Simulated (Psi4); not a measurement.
Psi4 was given this input:
```
memory 2 GB

molecule {
0 2
C     2.39287864   -0.22825278   -0.04182520
C     0.94472545   -0.38108691   -0.48518080
C     0.02179908    0.62178197    0.24243653
C    -1.39310057    0.50801669   -0.17086519
O    -2.15903748   -0.41259035    0.50925971
H     3.02825774   -0.94199644   -0.56186957
H     2.75476879    0.77485085   -0.25788138
H     2.48460822   -0.40246123    1.02792542
H     0.59718513   -1.39334774   -0.27242075
H     0.86967313   -0.21746926   -1.56246987
H     0.08492459    0.43710470    1.31592344
H     0.38065397    1.63339610    0.03535177
H    -1.69534850    0.76633321   -1.17424414
H    -3.03023866   -0.47844112    0.10821545
}

set {
  basis sto-3g
  reference uks
}

energy('tpss')
print_variables()
```

What <S^2> does TPSS/STO-3G (Psi4) give?

0.752

Give the nuclear repulsion energy at the level TPSS/STO-3G.

177.8703 Eh

What is the computed number of basis functions (TPSS/STO-3G)?

34

What dipole moment does TPSS/STO-3G give?

1.30 D

These values belong to the state on which the SCF converged, which isn't shown to be the lowest.

Roughly what does it cost on one core?

around 17 core-seconds (rough).
